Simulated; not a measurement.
Species: Sg4+. Configuration: [Rn] 5f14 6d2 (the NIST ground configuration).

All-electron calculation, Dirac Kohn-Sham, PBEsol, spin-unpolarised, spherical densities, finite nucleus; open shells fill j = l - 1/2 first; Fermi nuclear charge, rms radius 5.97 fm (estimated from 0.836 A^(1/3) + 0.57 fm). Program: a radial shooting solver on a logarithmic mesh with Libxc functionals.

Energy parts (eV):
| part | energy |
|---|---|
| total | -1108407.36 |
| kinetic | 1494775.69 |
| electron-nucleus | -2985114.52 |
| Hartree | 398755.35 |
| exchange-correlation | -16823.88 |

Orbitals (lengths in bohr, moments of r in powers of bohr; r(max) is where P^2 peaks; r(90%) holds 90 % of the orbital's charge):
orbital  occ.  eigenvalue (eV)   <1/r>  r(90%)    r(max)       <r^4>
1s1/2       2        -165106.4   162.5  0.0205  0.006084   8.835e-08
2s1/2       2        -32702.34   42.70  0.0718   0.03846  0.00001102
2p1/2       2        -31774.43   42.98  0.0611   0.02596   5.927e-06
2p3/2       4        -23807.84   26.91  0.0775   0.03693  0.00001509
3s1/2       2        -8645.892   15.18   0.175    0.1098   0.0003934
3p1/2       2        -8201.409   15.16   0.167    0.1004   0.0003219
3p3/2       4        -6299.824   10.88   0.197    0.1218   0.0006323
3d3/2       4        -5601.923   10.78   0.175   0.09254   0.0003854
3d5/2       6        -5255.132   10.07   0.183   0.09793   0.0004607
4s1/2       2        -2412.795   6.494   0.363    0.2432    0.007502
4p1/2       2        -2200.087   6.403   0.361    0.2377    0.007328
4p3/2       4        -1670.526   4.942   0.418    0.2775     0.01319
4d3/2       4        -1337.085   4.773   0.417    0.2636     0.01280
4d5/2       6        -1246.805   4.521   0.432    0.2742     0.01484
4f5/2       6        -807.6584   4.297   0.418    0.2262     0.01285
4f7/2       8        -781.7495   4.203   0.426    0.2307     0.01377
5s1/2       2        -615.0838   2.980   0.714    0.4888      0.1149
5p1/2       2        -523.3796   2.873   0.735    0.4956      0.1287
5p3/2       4        -378.7074   2.305   0.854    0.5726      0.2344
5d3/2       4        -244.8205   2.092   0.936    0.5984      0.3349
5d5/2       6        -223.8021   1.987   0.976    0.6214      0.3955
6s1/2       2        -130.0154   1.270    1.53     1.001       2.405
6p1/2       2        -100.1324   1.154    1.68     1.066       3.457
6p3/2       4         -74.3837  0.9190    2.02     1.270       7.211
5f5/2       6         -71.4646   1.545    1.31    0.6977       1.312
5f7/2       8         -67.7418   1.503    1.35    0.7122       1.475
6d3/2       2         -41.1063  0.6901    2.70     1.579       22.44
6d5/2       0         -38.9780  0.6547    2.82     1.658       26.90

The highest occupied level is 6d3/2 at -41.106 eV. For comparison, the ionisation energy in NIST's Atomic Spectra Database is 47.2 eV (semi-empirical). In exact Kohn-Sham theory the highest level is minus the ionisation energy, but local and semilocal functionals leave it too shallow, through self-interaction and a potential that decays too fast; potentials with the right tail come closer. The electron density at the nucleus is 2.049e+07 e/bohr^3. The density falls to 0.001 e/bohr^3 at r = 3.33 bohr.

Beside tabulated values, note that spin-unpolarised runs miss the spin-polarisation part of the exchange energy of open shells.

Run time: the run behind this took 0.24 s (wall time) on one thread (processor not recorded).
